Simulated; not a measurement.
All-electron atom: Os III in [Kr] 4d10 4f14 5s2 5p4 5d8 (not the ground configuration).

Method: Dirac Kohn-Sham, RPBE, spin-unpolarised, spherical densities, finite nucleus; open shells fill j = l - 1/2 first; Fermi nuclear charge, rms radius 5.4126 fm; computed with a radial shooting solver on a logarithmic mesh with Libxc functionals.

Energy parts (hartree):
total: -17275.0762
kinetic: 19599.3909
electron-nucleus: -43218.7053
Hartree: 6684.8318
exchange-correlation: -340.5936

Orbitals (lengths in bohr, moments of r in powers of bohr; <r^-3> diverges for s and p1/2):
| orbital | occ. | eigenvalue (hartree) | <r^-3> |
|---|---|---|---|
| 1s1/2 | 2 | -2710.694 | - |
| 2s1/2 | 2 | -472.4561 | - |
| 2p1/2 | 2 | -452.4475 | - |
| 2p3/2 | 4 | -396.1789 | 17910 |
| 3s1/2 | 2 | -110.5665 | - |
| 3p1/2 | 2 | -101.5970 | - |
| 3p3/2 | 4 | -89.32616 | 4098 |
| 3d3/2 | 4 | -74.27787 | 711.4 |
| 3d5/2 | 6 | -71.61968 | 599.2 |
| 4s1/2 | 2 | -23.97981 | - |
| 4p1/2 | 2 | -20.21161 | - |
| 4p3/2 | 4 | -17.33064 | 963.6 |
| 4d3/2 | 4 | -11.14152 | 148.0 |
| 4d5/2 | 6 | -10.60754 | 122.0 |
| 4f5/2 | 6 | -2.77190 | 23.70 |
| 4f7/2 | 8 | -2.66834 | 22.57 |
| 5s1/2 | 2 | -4.11934 | - |
| 5p1/2 | 2 | -2.94765 | - |
| 5p3/2 | 2 | -2.48704 | 151.6 |
| 5d3/2 | 4 | -0.93849 | 13.15 |
| 5d5/2 | 4 | -0.89242 | 10.55 |
| 6s1/2 | 0 | -0.78347 | - |
| 6p1/2 | 0 | -0.55250 | - |
| 6p3/2 | 0 | -0.50435 | 15.99 |

The highest occupied level is 5d5/2 at -24.284 eV. Summed over all electrons, <r^2> = 43.73 bohr^2, which gives a Langevin (diamagnetic) susceptibility term of -34.6 x 10^-6 cm^3/mol.

Timing: the calculation behind this took 0.33 s (wall time) on one thread (processor not recorded).
